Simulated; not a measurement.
# A barrier at the coupled-cluster level

Start structure (ZnH3OF, closed shell), relaxed at PBE0-D4/def2-TZVP:

Zn1  (-0.130, -0.293, 0.591)
H2  (-0.425, 0.859, 1.550)
O3  (0.196, -1.705, -0.442)
H4  (0.021, 2.201, -0.549)
F5  (0.200, 1.502, -1.127)
H6  (0.138, -2.564, -0.022)
(Å)

The step: ZnH₂O ([OH][ZnH]) + HF → ZnHOF ([OH][Zn][F]) + H₂; bonds formed: Zn1–F5, H2–H4; bonds broken: Zn1–H2, H4–F5. Computed with an electronic-structure code (basis: def2-TZVPP and def2-QZVPP); correlated methods freeze the cores. The 3s and 3p shells of Cu and Zn are frozen; filled d shells are correlated. Extrapolation: Hartree–Fock as exp(−7.88 √X), correlation as X^−2.97. Energies below are by CCSD(T) at an estimated basis limit (MP2 extrapolated from triple and quadruple zeta, plus CCSD(T) − MP2 in triple zeta).

Problem. What are the electronic barrier and the energy of the step, from the start structure to the end structure? (To be estimated.)

Solution. The calculation gives: Barrier 70.2 kJ/mol; step energy -34.2 kJ/mol (downhill); reverse barrier, their difference, 104.4 kJ/mol. Barrier and step energy count from the start structure, the reverse barrier from the end structure.

The saddle point: One imaginary mode of 973i cm⁻¹.
```json
{"pair": "Zn1–F5", "start (Å)": "2.51", "saddle (Å)": "1.98", "end (Å)": "1.74"}
{"pair": "H2–H4", "start (Å)": "2.53", "saddle (Å)": "0.98", "end (Å)": "0.75"}
{"pair": "Zn1–H2", "start (Å)": "1.53", "saddle (Å)": "1.77", "end (Å)": "2.79"}
{"pair": "H4–F5", "start (Å)": "0.92", "saddle (Å)": "1.24", "end (Å)": "2.63"}
```

Zero-point energy (harmonic, PBE0-D4): ZPE is 79.3 kJ/mol at the start and 73.0 kJ/mol at the saddle, so the barrier goes from 70.2 to 63.9 kJ/mol.

No T1 diagnostic of these runs exceeds 0.018.

Labels in which every atom is bracketed show which atoms are joined, not bond orders.

For scale, one of the runs: CCSD(T)/def2-TZVPP, 168 basis functions, launched by `dft run in.yaml --threads 4 --pin off --events-out ev --progress --plain --max-ram 9574MiB`. Time: 31 s of wall clock on 4 CPU threads of an Arm Neoverse V1; the host was shared. Peak host memory: 1.4 GiB.
